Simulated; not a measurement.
Species: the lanthanum ion La15+. Configuration: [Kr] 4d6.

All-electron calculation, scalar-relativistic Kohn-Sham, HCTH/407, spin-polarised, spherical densities, finite nucleus; open shells are filled with parallel spins first (spin-orbit coupling, left out, can overturn this in heavy ions); Fermi nuclear charge, rms radius 4.855 fm. Program: a radial shooting solver on a logarithmic mesh with Libxc functionals.

Energy parts (eV):
total: -229089.25
kinetic: 242396.37
electron-nucleus: -541146.02
Hartree: 75026.23
exchange-correlation: -5365.84

Orbitals (lengths in bohr, moments of r in powers of bohr; <r^-3> diverges for s and p1/2; r(max) is where P^2 peaks):
1s up: occ. 1; eigenvalue (eV) -39060.30; <1/r> 61.97; <r> 0.02508; r(max) 0.01609
1s down: occ. 1; eigenvalue (eV) -39060.24; <1/r> 61.97; <r> 0.02508; r(max) 0.01609
2s up: occ. 1; eigenvalue (eV) -6496.205; <1/r> 14.28; <r> 0.1074; r(max) 0.09096
2s down: occ. 1; eigenvalue (eV) -6493.827; <1/r> 14.28; <r> 0.1074; r(max) 0.09095
2p up: occ. 3; eigenvalue (eV) -5859.425; <1/r> 13.55; <r> 0.09420; <r^-3> 7490; r(max) 0.07311
2p down: occ. 3; eigenvalue (eV) -5857.542; <1/r> 13.56; <r> 0.09419; <r^-3> 7493; r(max) 0.07310
3s up: occ. 1; eigenvalue (eV) -1633.367; <1/r> 5.189; <r> 0.2843; r(max) 0.2599
3s down: occ. 1; eigenvalue (eV) -1632.109; <1/r> 5.191; <r> 0.2842; r(max) 0.2600
3p up: occ. 3; eigenvalue (eV) -1429.854; <1/r> 4.923; <r> 0.2820; <r^-3> 1500; r(max) 0.2541
3p down: occ. 3; eigenvalue (eV) -1428.434; <1/r> 4.924; <r> 0.2818; <r^-3> 1500; r(max) 0.2542
3d up: occ. 5; eigenvalue (eV) -1138.733; <1/r> 4.674; <r> 0.2582; <r^-3> 206.9; r(max) 0.2090
3d down: occ. 5; eigenvalue (eV) -1136.641; <1/r> 4.675; <r> 0.2580; <r^-3> 206.8; r(max) 0.2091
4s up: occ. 1; eigenvalue (eV) -558.5069; <1/r> 2.238; <r> 0.6313; r(max) 0.5980
4s down: occ. 1; eigenvalue (eV) -551.4634; <1/r> 2.237; <r> 0.6317; r(max) 0.5976
4p up: occ. 3; eigenvalue (eV) -489.3239; <1/r> 2.094; <r> 0.6587; <r^-3> 356.3; r(max) 0.6202
4p down: occ. 3; eigenvalue (eV) -482.3596; <1/r> 2.091; <r> 0.6598; <r^-3> 355.1; r(max) 0.6197
4d up: occ. 5; eigenvalue (eV) -388.3654; <1/r> 1.895; <r> 0.6952; <r^-3> 43.69; r(max) 0.6410
4d down: occ. 1; eigenvalue (eV) -381.6109; <1/r> 1.888; <r> 0.6985; <r^-3> 43.41; r(max) 0.6410
5s up: occ. 0; eigenvalue (eV) -263.6957; <1/r> 1.139; <r> 1.216; r(max) 1.196
5s down: occ. 0; eigenvalue (eV) -262.7361; <1/r> 1.127; <r> 1.221; r(max) 1.216
5p up: occ. 0; eigenvalue (eV) -237.5026; <1/r> 1.063; <r> 1.290; <r^-3> 113.8; r(max) 1.272
5p down: occ. 0; eigenvalue (eV) -236.7728; <1/r> 1.060; <r> 1.288; <r^-3> 112.3; r(max) 1.285

The highest occupied level is 4d down at -381.61 eV. Spin moment in Bohr magnetons: 4.

Run time: the run behind this took 0.21 s of wall time on one thread (processor not recorded).
